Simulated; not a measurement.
A nudged elastic band was laid between two geometries of C$_{2}$H$_{4}$OSi (8 atoms, charge 0, multiplicity 1).

All numbers below come from RKS revPBE-D4/def2-SVP.

- movable images: 5
- climbing image: yes
- spring: 5.0 eV/Å²
- optimiser: quadratic models (default)
- start path: IDPP
- force threshold: 0.05 eV/Å
- iteration limit: 60
- end points: relaxed

Image 0:

```xyz
8
Properties=species:S:1:pos:R:3
O -0.251 0.492 2.240
C -0.239 0.313 1.046
C 0.588 0.687 -0.137
Si -0.500 -0.896 -0.447
H 1.680 0.839 -0.034
H 0.104 1.490 -0.734
H -1.457 -0.743 -1.594
H 0.168 -2.239 -0.395
```

Image 6:

```xyz
8
Properties=species:S:1:pos:R:3
O -0.250 0.490 2.239
C -0.239 0.311 1.045
C 0.587 0.689 -0.138
Si -0.497 -0.897 -0.448
H 1.679 0.840 -0.034
H 0.103 1.493 -0.733
H 0.168 -2.241 -0.397
H -1.459 -0.743 -1.591
```

Task: What changes between the two ends?

Result: No bond is made or broken. The dihedral O1–C2–Si4–H8 goes from -49 to 121°. The two ends are copies of one structure, up to a mirror image or an exchange of like atoms.

Task: Give the energies along the band, and the barrier.

Result: It converged. The highest image is number 2 of 0 to 6, 13.8 kcal/mol above the ends, which have the same energy within 2 meV. A vibrational analysis at the climbing image gives one clearly imaginary mode, 118i cm⁻¹: a first-order saddle point.

| image | path coordinate (Å) | energy (kcal/mol) | dihedral O1–C2–Si4–H8 (°) |
| --- | --- | --- | --- |
| 0 | 0.00 | 0.0 | -49 |
| 1 | 0.83 | 5.8 | -49 |
| 2 | 1.66 | 13.8 | -78 |
| 3 | 2.89 | 12.0 | -38 |
| 4 | 4.12 | 7.9 | 11 |
| 5 | 5.36 | 0.3 | 41 |
| 6 | 6.60 | 0.0 | 121 |

Task: What is the geometry of the highest image?

Result: 
```xyz
8
Properties=species:S:1:pos:R:3
O 0.131 0.140 2.422
C 0.195 0.463 1.308
C 0.285 0.755 -0.018
Si -1.040 -1.070 -0.575
H 1.301 0.702 -0.448
H -0.352 1.589 -0.360
H -0.640 -0.677 -2.019
H 0.212 -1.959 -0.365
```

Task: What are the harmonic wavenumbers there?

Result: 118i, 79, 250, 354, 454, 495, 595, 725, 759, 921, 964, 1077, 1325, 1925, 1940, 2200, 3051, 3145 cm⁻¹.

The run took 5.4 min on 1 thread of Arm Neoverse V1, with other jobs on the host, peak memory 0.14 GiB.
